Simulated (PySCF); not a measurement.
Predicted microwave data (PBE0/pcSseg-1 in PySCF (dipole) on a GFN2-xTB geometry, gas phase) for one isomer of C8H18Si:

| Property | Result |
| --- | --- |
| Rotational constants | A = 2569, B = 564.8, C = 489.1 MHz |
| Dipole components | \|μa\| = 0.33 D, \|μb\| = 0.02 D, \|μc\| = 0.39 D |
| Inertial defect | -58.22 u·Å² |
| κ | -0.93 |

Question: Which candidate fits, each taken in the one conformer that was computed?
A. `[CH2:1]=[C:2]([CH3:3])[CH2:4][Si@H:5]([CH3:6])[CH:7]([CH3:8])[CH3:9]` with C1–C2–C4–Si5 -102°, C2–C4–Si5–C6 176°, C4–Si5–C7–C8 63°
B. `[CH2:1]=[CH:2][CH2:3][CH2:4][Si@@H:5]([CH3:6])[CH:7]([CH3:8])[CH3:9]` with C1–C2–C3–C4 120°, C2–C3–C4–Si5 176°, C3–C4–Si5–C6 58°, C4–Si5–C7–C8 -178°
C. `[CH3:1][CH2:2][C@@H:3]([CH3:4])[C@H:5]1[CH2:6][CH2:7][C@H:8]1[SiH3:9]` with C1–C2–C3–C4 63°, C2–C3–C5–C6 60°, C3–C5–C6–C7 141°, C5–C6–C7–C8 -17°, C6–C7–C8–Si9 -103°, C3–C5–C8–C7 -140°
D. `[CH2:1]=[C:2]([CH3:3])[SiH2:4][CH2:5][C@@H:6]([CH3:7])[CH2:8][CH3:9]` with C1–C2–Si4–C5 110°, C2–Si4–C5–C6 -43°, Si4–C5–C6–C7 169°, C5–C6–C8–C9 164°
E. `[CH3:1][CH2:2][CH2:3][SiH:4]1[CH2:5][CH2:6][CH2:7][CH2:8][CH2:9]1` with C1–C2–C3–Si4 180°, C2–C3–Si4–C5 -179°, C3–Si4–C5–C6 76°, Si4–C5–C6–C7 57°, C5–C6–C7–C8 -69°, C6–C7–C8–C9 69°

Answer: B. It is C=CCC[Si@@H](C)C(C)C, a near-prolate asymmetric top, point group C1. The candidates at the same level (rigid rotor, commonest isotopes):

```
                         SMILES  A (MHz)  B (MHz)  C (MHz)  μa (D)  μb (D)  μc (D)  Δ (u·Å²)  point group                        rotor
CC[C@@H](C)[C@H]1CC[C@H]1[SiH3]     1998    845.7    706.9    0.43    0.60    0.41   -135.57           C1               asymmetric top
           C=CCC[Si@@H](C)C(C)C     2569    564.8    489.1    0.33    0.02    0.39    -58.22           C1  near-prolate asymmetric top
          C=C(C)C[Si@H](C)C(C)C     1711    862.7    740.4    0.30    0.32    0.05   -198.64           C1               asymmetric top
       C=C(C)[SiH2]C[C@@H](C)CC     1675    810.3    722.4    0.30    0.01    0.64   -225.75           C1               asymmetric top
                CCC[SiH]1CCCCC1     2286    728.9    679.2    0.05    0.16    0.43   -170.38           C1  near-prolate asymmetric top
```

`CCC[SiH]1CCCCC1` has C 39 % too high; `C=C(C)C[Si@H](C)C(C)C` has B 53 % too high; `C=C(C)[SiH2]C[C@@H](C)CC` has C 48 % too high; `CC[C@@H](C)[C@H]1CC[C@H]1[SiH3]` has B 50 % too high. No structure here is proved a minimum.

Cost: 5 timed runs behind this (PBE0/pcSseg-1 NMR shielding; inputs of 27 atoms) took 56 s to 3.3 min of wall time each (median 2.2 min), on one thread of Arm Neoverse N1 or Intel Xeon at 2.5 GHz (where recorded). Some hosts were shared, so the times are rough.
